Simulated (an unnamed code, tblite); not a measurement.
Two members of one family (Series CuX(NH3)), computed with the unnamed code in the gas phase. The two geometries come from different levels. A negative affinity means that the extra electron isn't bound at that geometry and level; within about 0.2 eV of zero the sign isn't settled. Binding counts from free atoms in the multiplicity of their measured ground term, without zero-point energy. Singlets are spin-restricted. Names give formal oxidation states. A dash marks a value that wasn't run or was left out as unsound. The structures are stationary points that may keep the symmetry of their start. Remarks come from the PBE and PBE0 runs and from stability tests at other levels; not every state was tested. A HOMO above zero means that the electron is unbound at that level and held by the basis, or that self-interaction error raises the level; the energy of removing that electron tells which.

First: Cu(NH3)(SiH3) (singlet, charge 0, PBE0-D4/def2-TZVP geometry).

```xyz
9

Cu   -0.157    0.102   -0.072
N    -1.727    1.122   -0.794
H    -1.442    1.779   -1.512
H    -2.192    1.650   -0.063
H    -2.414    0.499   -1.206
Si    1.617   -1.050    0.743
H     1.297   -1.955    1.897
H     2.736   -0.192    1.257
H     2.283   -1.955   -0.251
```

```csv
level,HOMO (eV),LUMO (eV),gap (eV),vertical EA (eV),binding per atom (eV)
PBE-D4/def2-TZVPD,-5.02,-1.66,3.36,0.01,2.98
BLYP-D4/def2-TZVP,-4.89,-1.42,3.47,–,2.96
r2SCAN-D4/def2-TZVPD,-5.07,-1.05,4.02,-0.09,2.96
PBE0-D4/def2-SVP,-5.66,-0.36,5.30,–,2.94
PBE0-D4/def2-TZVPD,-5.92,-0.98,4.94,-0.10,2.92
```

Metal–donor distances: 1 × N 2.01 Å, 1 × Si 2.27 Å. Remarks: HOMO above zero (-1 doublet).

Second: Cu(NH3)(vinyl) (singlet, charge 0, PBE-D4/def2-SVP geometry).

```xyz
10

Cu    0.2338   -0.4089   -0.1886
N    -0.0706   -2.3103   -0.6185
H     0.7563   -2.7489   -1.0509
H    -0.8530   -2.4409   -1.2784
H    -0.2961   -2.8696    0.2186
C     0.5355    1.3935    0.2125
C    -0.3543    2.2635    0.7449
H     1.5396    1.8236    0.0023
H    -1.3892    1.9752    1.0035
H    -0.1021    3.3228    0.9544
```

Task: Estimate how these quantities change from the first to the second (second minus first).

Result: 
```json
{"level": "PBE-D4/def2-TZVPD", "Δ HOMO (eV)": "0.43", "Δ LUMO (eV)": "0.08", "Δ gap (eV)": "-0.36", "Δ vertical EA (eV)": "-0.15", "Δ binding per atom (eV)": "0.75"}
{"level": "BLYP-D4/def2-TZVP", "Δ HOMO (eV)": "0.40", "Δ LUMO (eV)": "0.08", "Δ gap (eV)": "-0.32", "Δ vertical EA (eV)": "–", "Δ binding per atom (eV)": "0.70"}
{"level": "r2SCAN-D4/def2-TZVPD", "Δ HOMO (eV)": "0.45", "Δ LUMO (eV)": "0.07", "Δ gap (eV)": "-0.39", "Δ vertical EA (eV)": "-0.12", "Δ binding per atom (eV)": "0.68"}
{"level": "PBE0-D4/def2-SVP", "Δ HOMO (eV)": "0.38", "Δ LUMO (eV)": "0.16", "Δ gap (eV)": "-0.22", "Δ vertical EA (eV)": "–", "Δ binding per atom (eV)": "0.73"}
{"level": "PBE0-D4/def2-TZVPD", "Δ HOMO (eV)": "0.30", "Δ LUMO (eV)": "0.09", "Δ gap (eV)": "-0.21", "Δ vertical EA (eV)": "-0.14", "Δ binding per atom (eV)": "0.71"}
```

Metal–donor distances: 1 × N 1.97 Å, 1 × C 1.87 Å. The relaxed triplet lies at 2.17 eV (r2SCAN-D4/def2-TZVP) to 2.67 eV (RPA@PBE/def2-TZVP) from the singlet. Remarks: HOMO above zero (-1 doublet).

Cost: 47 timed runs behind this (inputs of 9 to 10 atoms) took up to 18 s of wall time each (median 3 s), on 1 to 4 threads of Arm Neoverse V1 or Intel Xeon at 2.6 GHz. Of these: PBE0-D4/def2-SVP single point in the unnamed code (2 runs, 9 to 10 atoms), 0.95 to 1.3 s each on 4 threads; PBE-D4/def2-TZVPD single point in the unnamed code (4 runs, 9 to 10 atoms), 1.4 to 5.5 s each on 4 threads; PBE0-D4/def2-TZVP single point in the unnamed code (4 runs, 9 to 10 atoms), 1.4 to 13 s each on 4 threads; PBE0-D4/def2-TZVPD single point in the unnamed code (4 runs, 9 to 10 atoms), 1.7 to 11 s each on 4 threads; r2SCAN-D4/def2-TZVP single point in the unnamed code (3 runs, 10 atoms), 3.5 to 18 s each on 4 threads; PBE-D4/def2-SVP relaxation in the unnamed code (10 atoms), 10 s on 4 threads. The times give a sense of scale, and aren't a controlled comparison. The hosts were shared with other jobs. The unnamed code was a development build.
